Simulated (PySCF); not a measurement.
**Gas-phase basicity (−ΔG): calculation against experiment**

Level of theory: ωB97X-D3(BJ)/def2-TZVP single points in PySCF, grid level 2; every species was optimised with PBE0-D3(BJ)/def2-SVP. ωB97X-D3(BJ) is ωB97X-V with D3(BJ) in place of VV10. Zero-point and thermal terms (298.15 K, 1 bar) come from unscaled PBE0-D3(BJ)/def2-SVP harmonic frequencies, with soft modes damped to free rotors in the entropy.

```jsonl
{"molecule": "nitrogen molecule, N#N (N2)", "computed / kJ/mol": "464", "measured / kJ/mol": "464", "difference": "-1"}
{"molecule": "O=CO (CH2O2)", "computed / kJ/mol": "722", "measured / kJ/mol": "710", "difference": "12"}
{"molecule": "allene, C=C=C (C3H4)", "computed / kJ/mol": "755", "measured / kJ/mol": "746", "difference": "10"}
{"molecule": "tert-butanol, CC(C)(C)O (C4H10O)", "computed / kJ/mol": "794", "measured / kJ/mol": "772", "difference": "22"}
{"molecule": "phosphorin, c1ccpcc1 (C5H5P)", "computed / kJ/mol": "809", "measured / kJ/mol": "785", "difference": "23"}
{"molecule": "cyclopropanecarboxylic acid, O=C(O)C1CC1 (C4H6O2)", "computed / kJ/mol": "804", "measured / kJ/mol": "790", "difference": "14"}
{"molecule": "COC(C)=O (C3H6O2)", "computed / kJ/mol": "801", "measured / kJ/mol": "791", "difference": "10"}
{"molecule": "ethanimine, CC=N (C2H5N)", "computed / kJ/mol": "894", "measured / kJ/mol": "853", "difference": "41"}
```

Measured values: NIST Chemistry WebBook, evaluated or the median of agreeing entries. Evaluated proton affinities, basicities and acidities carry uncertainties of about 8 kJ/mol, some more. Mean signed difference 16.4 kJ/mol, mean absolute 16.6 kJ/mol, over these rows.

ethanimine: the gap is larger than usual, and may come from another state, site, conformer or species, from the functional or basis, or from an outlying measurement.

Notes. methyl bromide: the best site listed is a halogen, a weak base; protonation of a C–C, C–H or other σ bond isn't listed and may be favoured.

Task: What do calculation and experiment give for methyl bromide, `CBr` (CH3Br)?

Result: Computed 644 kJ/mol, measured 638 kJ/mol.

Differences come from unrounded values, so a last digit can differ from that of the printed terms.

Cost: 9 timed runs behind this (inputs of 2 to 15 atoms) took 6.7 s to 22 min of wall time each (median 1.9 min), on one thread of various Arm Neoverse and Intel Xeon processors. The hosts were shared with other jobs, which can slow a run.
